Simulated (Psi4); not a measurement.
Someone meant to run Psi4 with WB97X/def2-SVP on Cl₂Te (SMILES Cl[Te]Cl), singlet, at a GFN2-xTB geometry (core potentials on Te).

Here is a job for Psi4.
```
memory 2 GB

molecule mol {
0 1
Te   -0.011706    0.011960    0.614308
Cl    1.114639    1.323798   -0.944761
Cl   -1.078834   -1.360381   -0.934299
}

set {
  basis def2-svp
  reference rks
  basis_set df
}

energy('wb97x')
print_variables()
```

The log (banner, timings and long lists left out):

```
Error: option BASIS_SET is not contained in the list of available options.

Error: option BASIS_SET is not contained in the list of available options.

Did you mean?

Did you mean?

Traceback (most recent call last):
  File "psi4", line 375, in <module>
  File "<string>", line 24, in <module>

RuntimeError:
Fatal Error: BASIS_SET is not a valid option.
The most recent 5 function calls were:

psi::PsiException::PsiException(std::__cxx11::basic_string<char, std::char_traits<char>, std::allocator<char> >, char const*, int)

Printing out the relevant lines from the Psithon --> Python processed input file:
    Cl   -1.078834   -1.360381   -0.934299
    ""","mol")
    core.IO.set_default_namespace("mol")
    core.set_global_option("BASIS", "def2-svp")
    core.set_global_option("REFERENCE", "rks")
--> core.set_global_option("BASIS_SET", "df")
    energy('wb97x')
    print_variables()

!----------------------------------------------------------------------------------!
!                                                                                  !
! Fatal Error: BASIS_SET is not a valid option.                                    !
! The most recent 5 function calls were:                                           !
! psi::PsiException::PsiException(std::__cxx11::basic_string<char,                 !
!     std::char_traits<char>, std::allocator<char> >, char const*, int)            !
!                                                                                  !
!----------------------------------------------------------------------------------!
```

### Question
Why isn't this the intended calculation, and what should change?

### Answer
An option was typed that Psi4 doesn't have. The program stops before any SCF cycle: `Fatal Error: BASIS_SET is not a valid option.`. Mend: drop it, or use the name from the manual with a value that fits.
```diff
   reference rks
-  basis_set df
 }
```
The mended run converges to -1188.18709 Eh.
